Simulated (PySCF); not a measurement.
All values below come from TPSSh-D3(BJ)/def2-TZVP // BP86-D3(BJ)/def2-SVP (PySCF 2.14.0). All species are isolated molecules in the gas phase. One relaxed conformer stands for a flexible species; it need not be the lowest. 

Reference species: [Zn(OCH3)(Cl)] (neutral, multiplicity 1).

```
Quantity                                                       Result
------------------------------------------------------------  -------
coordination number                                                 2
mean distance from the central atom to its bonded neighbours  1.943 Å
charge on the central atom (meta-Löwdin)                       1.26 e
charge on the central atom (Mulliken)                          0.59 e
```

Changed species: [Zn(OCH3)(F)] (Y = F; the reference has Y = Cl).

**Question.** What does the change do to the coordination number, mean distance from the central atom to its bonded neighbours, charge on the central atom (meta-Löwdin) and charge on the central atom (Mulliken)?

**Answer.** the coordination number is nearly the same; the mean distance from the central atom to its bonded neighbours falls by 0.184 Å, to 1.759 Å; the charge on the central atom (meta-Löwdin) rises by 0.09 e, to 1.35 e; the charge on the central atom (Mulliken) increases by 0.14 e, to 0.73 e.
